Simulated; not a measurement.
The gradient vanishes at this geometry of CH8Si3 (point group Cs).

```xyz
12

Si    -1.7370    -1.0453    -0.4538
C      1.7970    -0.7712     0.4934
Si     0.0339     2.2895    -0.0205
Si     0.1958     0.1406     0.0510
H     -1.5446    -1.9415    -1.6400
H     -2.8183    -0.0583    -0.7574
H     -2.1714    -1.9115     0.6899
H      2.1334    -0.5018     1.5034
H      2.5962    -0.5243    -0.2181
H      1.6312    -1.8567     0.4630
H     -1.2594     2.9360    -0.3766
H      1.1433     3.2445     0.2657
```
Charge 0, spin multiplicity 1.

Minimum or saddle, according to PBE/def2-TZVP, restricted as run?

Saddle of order 2, 112i, 72i cm⁻¹. Vibrational wavenumbers (cm⁻¹): 112i, 72i, 96, 108, 150, 286, 361, 376, 446, 512, 522, 568, 711, 752, 779, 838, 880, 888, 914, 1223, 1403, 1407, 2140, 2145, 2171, 2176, 2208, 2984, 3067, 3068. The lowest imaginary mode moves mainly H9, H8, H10. Stepping along it and relaxing lowers the energy by 0.90 kcal/mol: the bonds are kept (that point against this one: another conformation, H–Si–Si–Si torsions 16/28/104/136/179° against 0/120/180°), and the point group is then C1 (minimum). Another start of this set ends 1.11 kcal/mol lower than the final point (C[SiH2][SiH]=[SiH2]; C1).
